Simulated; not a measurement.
Effect of the nuclear size on the hassium ion Hs16+, [Rn] 5f6. Method: Dirac Kohn-Sham, PBE, spin-unpolarised, spherical densities, finite nucleus; open shells fill j = l - 1/2 first; Fermi nuclear charge, rms radius 5.97 fm; computed with a radial shooting solver on a logarithmic mesh with Libxc functionals. The rms radius is varied about that value; shifts are against it.

rms radius (fm)  total energy shift (eV)  density at nucleus (e/bohr^3)  1s1/2 shift (meV)  2s1/2 shift (meV)  5p1/2 shift (meV)  6s1/2 shift (meV)  6p1/2 shift (meV)  6p3/2 shift (meV)  7s1/2 (empty) shift (meV)
5                                   -540                      2.856e+07            -196000             -39800               -109               -238              -28.4               16.7                      -91.0
5.4773                              -276                      2.645e+07            -100000             -20300              -55.6               -121              -14.5               8.52                      -46.4
5.9666                                 0                      2.461e+07              0.000              0.000              0.000              0.000              0.000              0.000                      0.000
6.1635                               112                      2.394e+07              40700               8240               22.7               49.2               5.91              -3.46                       18.8
6.975                                579                      2.157e+07             210000              42600                118                254               30.7              -17.9                       97.3

Slopes of the eigenvalues against <r^2> in GHz/fm^2, as finite differences over the two radii next to the reference (eigenvalue slopes, not the field-shift constants of lines): 1s1/2 4260000, 2s1/2 864000, 5p1/2 2370, 6s1/2 5160, 6p1/2 618, 6p3/2 -363, 7s1/2 (empty) 1970.

Timing: 5 timed runs behind this needed 0.25 to 0.26 s of wall time each (median 0.26 s), on one thread of Arm Neoverse N1. The hosts were shared with other jobs.
